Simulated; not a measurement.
Species: the protactinium ion Pa2+. Configuration: [Rn] 5f2 6f1 (not the ground configuration).

All-electron calculation, non-relativistic Kohn-Sham, PBE, spin-polarised, spherical densities, point nucleus; open shells are filled with parallel spins first (spin-orbit coupling, left out, can overturn this in heavy ions); relativity is left out, which matters for an element this heavy. Program: a radial shooting solver on a logarithmic mesh with Libxc functionals.

Energy parts (hartree):
total: -25010.2042
kinetic: 25005.1411
electron-nucleus: -59277.6376
Hartree: 9689.2688
exchange-correlation: -426.9765

Orbitals (lengths in bohr, moments of r in powers of bohr):
| orbital | occ. | eigenvalue (hartree) | <r^4> |
|---|---|---|---|
| 1s down | 1 | -3609.126 | 3.426e-07 |
| 1s up | 1 | -3609.126 | 3.426e-07 |
| 2s up | 1 | -624.7703 | 0.00005373 |
| 2s down | 1 | -624.7698 | 0.00005373 |
| 2p up | 3 | -604.2099 | 0.00003333 |
| 2p down | 3 | -604.2097 | 0.00003333 |
| 3s up | 1 | -157.1427 | 0.001736 |
| 3s down | 1 | -157.1336 | 0.001736 |
| 3p up | 3 | -147.1179 | 0.001508 |
| 3p down | 3 | -147.1096 | 0.001508 |
| 3d up | 5 | -128.3934 | 0.0009658 |
| 3d down | 5 | -128.3874 | 0.0009657 |
| 4s up | 1 | -39.72254 | 0.03399 |
| 4s down | 1 | -39.71922 | 0.03398 |
| 4p up | 3 | -35.12038 | 0.03510 |
| 4p down | 3 | -35.11682 | 0.03509 |
| 4d up | 5 | -26.55006 | 0.03689 |
| 4d down | 5 | -26.54569 | 0.03687 |
| 4f up | 7 | -14.70544 | 0.03898 |
| 4f down | 7 | -14.69832 | 0.03892 |
| 5s up | 1 | -9.09527 | 0.6165 |
| 5s down | 1 | -9.06033 | 0.6136 |
| 5p up | 3 | -7.33816 | 0.7548 |
| 5p down | 3 | -7.30043 | 0.7509 |
| 5d up | 5 | -4.28531 | 1.279 |
| 5d down | 5 | -4.24188 | 1.274 |
| 6s up | 1 | -1.89198 | 14.67 |
| 6s down | 1 | -1.85595 | 14.98 |
| 6p up | 3 | -1.39345 | 23.18 |
| 6p down | 3 | -1.36300 | 23.74 |
| 5f up | 2 | -0.93058 | 8.769 |
| 5f down | 0 | -0.88531 | 9.251 |
| 6f up | 1 | -0.23566 | 2041 |

The highest occupied level is 6f up at -6.413 eV. The configuration is held as typed, so some empty levels lie below it. The density falls to 0.001 e/bohr^3 at r = 4.20 bohr.

The run behind this took 0.37 s (wall time) on one thread (processor not recorded).
